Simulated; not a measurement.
Job for Al2(mu-Br)2(Me)4 (C₄H₁₂Al₂Br₂), SMILES [CH3][Al]([CH3])[Br].[CH3][Al]([CH3])[Br] (of the two monomers; the molecule is their bridged dimer), neutral, multiplicity 1, PBE0-D3(BJ)/def2-SVP.

Input:
```yaml
crystal:
  periodic: [false, false, false]
  atoms:
    - {symbol: Al, position_ang: [-0.00000001, 1.72671643, -0.00702004]}
    - {symbol: Al, position_ang: [0.00000001, -1.72671643, -0.00702005]}
    - {symbol: Br, position_ang: [-1.81688862, -0.00000001, 0.01127322]}
    - {symbol: C, position_ang: [-0.00000001, 2.59941091, 1.74556921]}
    - {symbol: H, position_ang: [0.89477534, 3.24638728, 1.86679924]}
    - {symbol: H, position_ang: [0.00000000, 1.86454229, 2.57596651]}
    - {symbol: H, position_ang: [-0.89477534, 3.24638728, 1.86679924]}
    - {symbol: C, position_ang: [-0.00000001, 2.56174521, -1.77793212]}
    - {symbol: H, position_ang: [0.89481929, 3.20588608, -1.91316854]}
    - {symbol: H, position_ang: [-0.89481932, 3.20588608, -1.91316854]}
    - {symbol: H, position_ang: [-0.00000001, 1.80915592, -2.59235263]}
    - {symbol: Br, position_ang: [1.81688862, 0.00000001, 0.01127322]}
    - {symbol: C, position_ang: [0.00000001, -2.59941091, 1.74556921]}
    - {symbol: H, position_ang: [0.89477535, -3.24638728, 1.86679923]}
    - {symbol: H, position_ang: [-0.89477533, -3.24638728, 1.86679923]}
    - {symbol: H, position_ang: [0.00000001, -1.86454229, 2.57596650]}
    - {symbol: C, position_ang: [0.00000000, -2.56174521, -1.77793212]}
    - {symbol: H, position_ang: [0.89481931, -3.20588607, -1.91316855]}
    - {symbol: H, position_ang: [0.00000000, -1.80915591, -2.59235264]}
    - {symbol: H, position_ang: [-0.89481931, -3.20588607, -1.91316855]}
basis:
  gaussian:
    orbitals: def2-SVP
hamiltonian:
  xc: pbe0
  dispersion: d3bj
relax: {f_tol: 0.002, max_steps: 200}
```

Program output:

```
WARN dft: RAYON_NUM_THREADS=2 ignored (pool sized by the plan → 2); use --threads N
Functional definition: PBE0
integrals: 0.36 GiB planned
2308 factors; integrals over basis functions are off by at most 3.1e-4 eV
mean field: 2.22 GiB planned
mean field evaluation 1: about -157566.6619 eV, gradient 8.4e1 eV
mean field evaluation 2: about -157559.3834 eV, gradient 9.4e1 eV
mean field evaluation 4: about -157584.2440 eV, gradient 2.9e0 eV
mean field evaluation 8: about -157584.2790 eV, gradient 5.4e-2 eV
mean field evaluation 16: about -157584.2790 eV, gradient 3.9e-6 eV
mean field -157584.27895982 eV, -5791.1154373127 hartree, gradient 3.9e-6 eV, S^2 0.000000; 0 other end points of the search recorded, 0 dependent functions left out
the calculation of the forces begins
reference -157584.27900018 eV, -5791.1154387957 hartree; 66, 66 occupied and 150, 150 virtual orbitals, 2308 factors
relax step   1: F+E_penalty+E_count = -157584.83961299 eV  Δ(F+E_penalty+E_count) = +0.000e0 eV  max|allowed force component| = 2.076e-1 eV/Å  Δτ_max = 0.0000 Å  (28 SCF iters, accepted)
these checks for a lower state are left out or cut short: starts, cluster_reference, orbital_swaps, neighbouring_geometries, increment
integrals: 0.36 GiB planned
2308 factors; integrals over basis functions are off by at most 3.0e-4 eV
mean field: 2.22 GiB planned
mean field -157584.29301008 eV, -5791.1159536503 hartree, gradient 4.4e-5 eV, S^2 0.000000; 0 other end points of the search recorded, 0 dependent functions left out
the calculation of the forces begins
reference -157584.29305041 eV, -5791.1159551323 hartree; 66, 66 occupied and 150, 150 virtual orbitals, 2308 factors
relax step   2: F+E_penalty+E_count = -157584.85752480 eV  Δ(F+E_penalty+E_count) = -1.791e-2 eV  max|allowed force component| = 9.020e-2 eV/Å  Δτ_max = 0.0362 Å  (26 SCF iters, accepted)
these checks for a lower state are left out or cut short: starts, cluster_reference, orbital_swaps, neighbouring_geometries, increment
integrals: 0.36 GiB planned
2308 factors; integrals over basis functions are off by at most 3.0e-4 eV
mean field: 2.22 GiB planned
mean field -157584.29466819 eV, -5791.1160145846 hartree, gradient 4.4e-5 eV, S^2 0.000000; 0 other end points of the search recorded, 0 dependent functions left out
the calculation of the forces begins
reference -157584.29470842 eV, -5791.1160160630 hartree; 66, 66 occupied and 150, 150 virtual orbitals, 2308 factors
relax step   3: F+E_penalty+E_count = -157584.86061002 eV  Δ(F+E_penalty+E_count) = -3.085e-3 eV  max|allowed force component| = 2.873e-2 eV/Å  Δτ_max = 0.0175 Å  (26 SCF iters, accepted)
these checks for a lower state are left out or cut short: starts, cluster_reference, orbital_swaps, neighbouring_geometries, increment
integrals: 0.36 GiB planned
2308 factors; integrals over basis functions are off by at most 3.0e-4 eV
mean field: 2.22 GiB planned
mean field evaluation 32: about -157584.2947 eV, gradient 2.6e-5 eV
mean field -157584.29469490 eV, -5791.1160155664 hartree, gradient 3.9e-5 eV, S^2 0.000000; 0 other end points of the search recorded, 0 dependent functions left out
the calculation of the forces begins
reference -157584.29473513 eV, -5791.1160170448 hartree; 66, 66 occupied and 150, 150 virtual orbitals, 2308 factors
relax step   4: F+E_penalty+E_count = -157584.86067846 eV  Δ(F+E_penalty+E_count) = -6.844e-5 eV  max|allowed force component| = 6.139e-3 eV/Å  Δτ_max = 0.0012 Å  (20 SCF iters, accepted)
these checks for a lower state are left out or cut short: starts, cluster_reference, orbital_swaps, neighbouring_geometries, increment
integrals: 0.36 GiB planned
2308 factors; integrals over basis functions are off by at most 3.0e-4 eV
mean field: 2.22 GiB planned
mean field -157584.29466404 eV, -5791.1160144321 hartree, gradient 1.5e-5 eV, S^2 0.000000; 0 other end points of the search recorded, 0 dependent functions left out
the calculation of the forces begins
reference -157584.29470427 eV, -5791.1160159105 hartree; 66, 66 occupied and 150, 150 virtual orbitals, 2308 factors
relax step   5: F+E_penalty+E_count = -157584.86068324 eV  Δ(F+E_penalty+E_count) = -4.777e-6 eV  max|allowed force component| = 4.312e-4 eV/Å  Δτ_max = 0.0010 Å  (20 SCF iters, accepted)
integrals: 0.36 GiB planned
2308 factors; integrals over basis functions are off by at most 3.0e-4 eV
mean field: 2.22 GiB planned
mean field -157584.29466404 eV, -5791.1160144321 hartree, gradient 1.5e-5 eV, S^2 0.000000; 1 other end points of the search recorded, 0 dependent functions left out
the calculation of the forces begins
reference -157584.29470427 eV, -5791.1160159105 hartree; 66, 66 occupied and 150, 150 virtual orbitals, 2308 factors
Total energy: -157584.86072347 eV, -5791.1368167325 hartree
Atom 0 at    -0.000000     1.720652    -0.006839 Å, force    -0.000000     0.000294    -0.000149 eV/Å
Atom 1 at     0.000000    -1.720652    -0.006839 Å, force     0.000000    -0.000294    -0.000149 eV/Å
Atom 2 at    -1.797998    -0.000000     0.011267 Å, force    -0.000342     0.000000     0.000305 eV/Å
Atom 3 at    -0.000000     2.585760     1.737000 Å, force    -0.000000     0.000304    -0.000097 eV/Å
Atom 4 at     0.888428     3.227713     1.859708 Å, force    -0.000206    -0.000089     0.000306 eV/Å
Atom 5 at    -0.000000     1.853957     2.559877 Å, force    -0.000000    -0.000110    -0.000425 eV/Å
Atom 6 at    -0.888428     3.227713     1.859708 Å, force     0.000206    -0.000089     0.000306 eV/Å
Atom 7 at    -0.000000     2.547180    -1.769366 Å, force    -0.000000     0.000022    -0.000034 eV/Å
Atom 8 at     0.888471     3.186174    -1.906342 Å, force    -0.000202    -0.000123    -0.000322 eV/Å
Atom 9 at    -0.888472     3.186174    -1.906342 Å, force     0.000202    -0.000123    -0.000322 eV/Å
Atom 10 at    -0.000000     1.797359    -2.575903 Å, force    -0.000000    -0.000132     0.000431 eV/Å
Atom 11 at     1.797998     0.000000     0.011267 Å, force     0.000342    -0.000000     0.000305 eV/Å
Atom 12 at     0.000000    -2.585760     1.737000 Å, force    -0.000000    -0.000304    -0.000097 eV/Å
Atom 13 at     0.888428    -3.227713     1.859708 Å, force    -0.000206     0.000089     0.000306 eV/Å
Atom 14 at    -0.888428    -3.227713     1.859708 Å, force     0.000206     0.000089     0.000306 eV/Å
Atom 15 at     0.000000    -1.853957     2.559877 Å, force     0.000000     0.000110    -0.000425 eV/Å
Atom 16 at    -0.000000    -2.547180    -1.769366 Å, force    -0.000000    -0.000022    -0.000034 eV/Å
Atom 17 at     0.888472    -3.186174    -1.906342 Å, force    -0.000202     0.000123    -0.000322 eV/Å
Atom 18 at    -0.000000    -1.797359    -2.575903 Å, force     0.000000     0.000132     0.000431 eV/Å
Atom 19 at    -0.888472    -3.186174    -1.906342 Å, force     0.000202     0.000123    -0.000322 eV/Å
Dipole moment:    -0.000000     0.000000    -0.001552 e Å
```

Self-consistency was reached.

Cost: very roughly 2.1 core-minutes.
